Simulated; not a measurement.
Results of a calculation; reference values are marked as such.
No52+, configuration [Kr] 4d10 4f4.

Level of theory: Dirac Kohn-Sham, PBE, spin-unpolarised, spherical densities, point nucleus; open shells are shared between the two j in proportion to 2j + 1 (a radial shooting solver on a logarithmic mesh with Libxc functionals).

Energy parts (hartree):
total: -34958.5157
kinetic: 46624.3327
electron-nucleus: -88761.2498
Hartree: 7656.2404
exchange-correlation: -477.8391

Orbitals (lengths in bohr, moments of r in powers of bohr; r(90%) holds 90 % of the orbital's charge):
| orbital | occ. | eigenvalue (hartree) | r(90%) | <1/r> | <r^4> | <r^2> | small-component weight |
|---|---|---|---|---|---|---|---|
| 1s1/2 | 2 | -5605.356 | 0.0217 | 151.4 | 1.095e-07 | 0.0001915 | 1.64e-01 |
| 2s1/2 | 2 | -1164.770 | 0.0762 | 39.23 | 0.00001402 | 0.002773 | 3.95e-02 |
| 2p1/2 | 2 | -1128.975 | 0.0654 | 39.00 | 7.760e-06 | 0.001863 | 3.96e-02 |
| 2p3/2 | 4 | -890.0012 | 0.0810 | 25.72 | 0.00001795 | 0.003018 | 3.18e-02 |
| 3s1/2 | 2 | -370.0913 | 0.184 | 14.10 | 0.0004877 | 0.01789 | 1.39e-02 |
| 3p1/2 | 2 | -354.1987 | 0.177 | 13.95 | 0.0004054 | 0.01590 | 1.38e-02 |
| 3p3/2 | 4 | -296.9126 | 0.205 | 10.43 | 0.0007329 | 0.02170 | 1.16e-02 |
| 3d3/2 | 4 | -273.5041 | 0.182 | 10.31 | 0.0004481 | 0.01604 | 1.14e-02 |
| 3d5/2 | 6 | -262.6679 | 0.189 | 9.693 | 0.0005253 | 0.01753 | 1.09e-02 |
| 4s1/2 | 2 | -158.5218 | 0.368 | 6.354 | 0.007982 | 0.07530 | 5.76e-03 |
| 4p1/2 | 2 | -151.2761 | 0.366 | 6.241 | 0.007734 | 0.07338 | 5.66e-03 |
| 4p3/2 | 4 | -133.5301 | 0.410 | 5.035 | 0.01228 | 0.09311 | 4.87e-03 |
| 4d3/2 | 4 | -122.7429 | 0.403 | 4.898 | 0.01113 | 0.08681 | 4.68e-03 |
| 4d5/2 | 6 | -119.4303 | 0.414 | 4.681 | 0.01247 | 0.09212 | 4.51e-03 |
| 4f5/2 | 1.71429 | -106.2151 | 0.383 | 4.494 | 0.008869 | 0.07495 | 4.18e-03 |
| 4f7/2 | 2.28571 | -105.1846 | 0.388 | 4.413 | 0.009322 | 0.07706 | 4.11e-03 |
| 5s1/2 | 0 | -86.61428 | 0.638 | 3.422 | 0.07442 | 0.2354 | 2.85e-03 |
| 5p1/2 | 0 | -83.17996 | 0.644 | 3.354 | 0.07668 | 0.2379 | 2.79e-03 |
| 5p3/2 | 0 | -76.05617 | 0.702 | 2.867 | 0.1091 | 0.2846 | 2.51e-03 |

The highest occupied level is 4f7/2 at -2862.2 eV. For comparison, the ionisation energy in NIST's Atomic Spectra Database is 2860 eV (theoretical). In exact Kohn-Sham theory the highest level is minus the ionisation energy, but local and semilocal functionals leave it too shallow, through self-interaction and a potential that decays too fast; potentials with the right tail come closer. Summed over all electrons, <r^2> = 2.220 bohr^2, which gives a Langevin (diamagnetic) susceptibility term of -1.76 x 10^-6 cm^3/mol. The density falls to 0.001 e/bohr^3 at r = 0.83 bohr.

Beside tabulated values, note that spin-unpolarised runs miss the spin-polarisation part of the exchange energy of open shells.

Time and hardware: the run behind this took 0.14 s of wall time on one thread (processor not recorded).
